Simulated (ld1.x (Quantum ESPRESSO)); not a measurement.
Pseudopotential generation for Ni (Z = 28): ultrasoft, PBE, scalar-relativistic.

| Item | Value |
| --- | --- |
| Element | nickel |
| Generator | ld1.x (Quantum ESPRESSO) 7.5 |
| Type | ultrasoft |
| Functional | PBE |
| Relativity | scalar-relativistic |
| Frozen core | [Ar] |
| Valence charge | 10 |
| Reference configuration | 3d9 4s1 4p0 |
| Partial waves | 4s (bound): rcut 0.65, rcutus 0.80 bohr; 4s channel at 0.05 Ry: rcut 0.65, rcutus 0.80 bohr; 4p (bound, empty): rcut 2.60, rcutus 3.20 bohr; 4p channel at 0.35 Ry: rcut 2.60, rcutus 3.20 bohr; 3d (bound): rcut 1.45, rcutus 1.80 bohr; 3d channel at 0.05 Ry: rcut 1.45, rcutus 1.80 bohr |
| Local potential | all-electron potential smoothed inside 1.20 bohr (lloc = -1) |
| Core correction | none |
| Augmentation charge | PSQ, inside the norm-conserving radii |

All-electron outer shells of the reference configuration (PBE, scalar-relativistic, ld1.x):

```csv
shell,level (eV),outermost node (bohr),outermost maximum (bohr)
3s,-106.01,0.30,0.64
3p,-66.47,0.27,0.65
3d,-4.64,–,0.64
4s,-4.49,0.93,2.35
4p,-0.75,1.02,3.69
```

Question: Is a potential produced?

Answer: No. ld1.x (Quantum ESPRESSO) 7.5 stopped with "chargeps: negative rho": the pseudo-density turned negative during the self-consistent test, most likely because a state had been found with a wrong node count and its wave set to zero before. The 4s radius of 0.80 bohr lies inside the outermost node of the all-electron wave at 0.93 bohr. Before that it printed "Warning: n=1, l=0 expected 0 nodes, found 1".

Cost: the run behind this lasted 1.4 s of wall time on one thread (processor not recorded).
